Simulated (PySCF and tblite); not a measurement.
Values are calculated unless marked as measured or tabulated.
C5H6BrNO, numbered as in [CH3:1][n:2]1[cH:3][c:4]([OH:5])[cH:6][c:7]1[Br:8].

Geometries GFN2-xTB; weights from B3LYP-D3(BJ)/pcSseg-1 (IEF-PCM, water) energies and GFN2-xTB thermal corrections, with symmetry numbers and mirror pairs. Conformers within 2.5 kcal/mol (GFN2-xTB free energy) were kept, 4 at most. GIAO shieldings: B3LYP/pcSseg-1 (IEF-PCM, water). Shifts are against TMS (¹H), TMS (¹³C) at the same level. Run with PySCF (density fitting) and tblite.

(1) List the conformer-averaged shifts at 298.15 K.

(2) How do the conformers differ?

Spin–orbit effects of the heavy atoms on shieldings are missing. Other tautomers (keto or thione forms) aren't considered and may dominate. H on N, O and S are left out: they exchange, and hydrogen bonds move them by several ppm. At a carbon that bears Br the missing effect is some 10 ppm, beside I tens of ppm. Shifts are unscaled: against experiment ¹³C can be off by 15 ppm or more and ¹H by 0.8 ppm.

Answers

(1) ¹H: 6.45 (H3, 1H), 6.03 (H6, 1H), 3.70 (H1, 3H) ppm. ¹³C: 152.8 (C4), 118.7 (C7), 111.1 (C3), 105.7 (C6), 37.8 (C1) ppm.

(2) Torsions listed: C3–C4–O5–H5.
```csv
conformer,shape,weight %
1,180°,50.0
2,0°,50.0
```

```
signal      1      2  average
    H1   3.70   3.68     3.70
    H3   6.43   6.47     6.45
    H6   6.04   6.02     6.03
    C1   37.8   37.7     37.8
    C3  110.7  111.6    111.1
    C4  152.7  152.9    152.8
    C6  106.4  105.1    105.7
    C7  118.1  119.2    118.7
```

Cost: the calculation behind this (14 atoms in its input) needed 96 s (wall time) on one thread of Arm Neoverse N1. The host was shared with other jobs.
